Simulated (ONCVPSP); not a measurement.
## Logarithmic derivatives: osmium (Os), ONCV

ONCVPSP 4.0.1 input, shortened (lines: element, Z, core and valence counts, functional; n l f; lmax; l rc ep ncon nbas qcut; lloc lpopt rc5 dvloc0; l nproj debl; icmod fcfact rcfact), LDA (Perdew-Wang 92), scalar-relativistic:

```
  Os 76.00   10    4  -001012      upf
    1    0    2.00
    2    0    2.00
    2    1    6.00
    3    0    2.00
    3    1    6.00
    3    2   10.00
    4    0    2.00
    4    1    6.00
    4    2   10.00
    4    3   14.00
    5    0    2.00
    5    1    6.00
    5    2    7.00
    6    0    1.00
    2
    0    1.65    0.00    4    7    8.90
    1    1.60    0.00    4    8   10.50
    2    2.35    0.00    4    8    6.00
    4    5    1.20   -1.00
    0    2    2.60
    1    2    3.00
    2    2    3.00
    4    0.45    0.00
```

The phase is arctan(r·R′/R) of the radial function R(r), unwrapped; energies in Ha, scanned from -5 to 5 Ha. A pole is an energy at which the radial function vanishes at the test radius. The pseudo phase is shifted by a multiple of π to meet the all-electron one at the reference energy, and phase errors are pseudo minus all-electron; the curves can meet again beyond the range given. Levels narrower than the energy grid can be missing from the lists of poles.

Problem. For each channel, where are the poles, and over which energies does the pseudopotential scatter like the atom?

Solution.

```json
{"channel": "s", "radius (bohr)": "1.68", "reference energy (Ha)": "-0.21", "poles, all-electron": "-2.90", "poles, pseudo": "-2.90", "unbroken range about the reference energy with phases within 0.05 rad": "the whole range", "phase error 1 Ha above the reference energy (rad)": "-0.001"}
{"channel": "p", "radius (bohr)": "1.63", "reference energy (Ha)": "-1.80", "poles, all-electron": "-0.89", "poles, pseudo": "-0.89", "unbroken range about the reference energy with phases within 0.05 rad": "the whole range", "phase error 1 Ha above the reference energy (rad)": "-0.000"}
{"channel": "d", "radius (bohr)": "2.39", "reference energy (Ha)": "-0.18", "poles, all-electron": "0.20, 4.17", "poles, pseudo": "0.20, 4.18", "unbroken range about the reference energy with phases within 0.05 rad": "the whole range", "phase error 1 Ha above the reference energy (rad)": "+0.001"}
```

Phases in the d channel:

```csv
E (Ha),all-electron,pseudo
-4.96,1.416,1.416
-4.72,1.411,1.411
-4.48,1.406,1.406
-4.24,1.401,1.401
-4.00,1.395,1.395
-3.76,1.388,1.388
-3.52,1.380,1.380
-3.28,1.372,1.372
-3.04,1.362,1.362
-2.80,1.351,1.351
-2.56,1.337,1.337
-2.32,1.321,1.321
-2.08,1.301,1.301
-1.84,1.276,1.276
-1.60,1.242,1.242
-1.36,1.194,1.194
-1.12,1.119,1.119
-0.88,0.980,0.981
-0.64,0.639,0.639
-0.40,-0.369,-0.368
-0.16,-1.208,-1.208
0.08,-1.492,-1.492
0.32,-1.635,-1.635
0.56,-1.742,-1.741
0.80,-1.852,-1.851
1.04,-2.000,-1.999
1.28,-2.261,-2.258
1.52,-2.811,-2.805
1.76,-3.616,-3.612
2.00,-4.098,-4.097
2.24,-4.322,-4.321
2.48,-4.442,-4.442
2.72,-4.517,-4.517
2.96,-4.569,-4.569
3.20,-4.609,-4.609
3.44,-4.640,-4.640
3.68,-4.666,-4.666
3.92,-4.690,-4.689
4.16,-4.711,-4.710
4.40,-4.732,-4.731
4.64,-4.752,-4.751
4.88,-4.774,-4.772
```

Run time: the ONCVPSP run behind this took 10 s of wall time on one thread (processor not recorded).
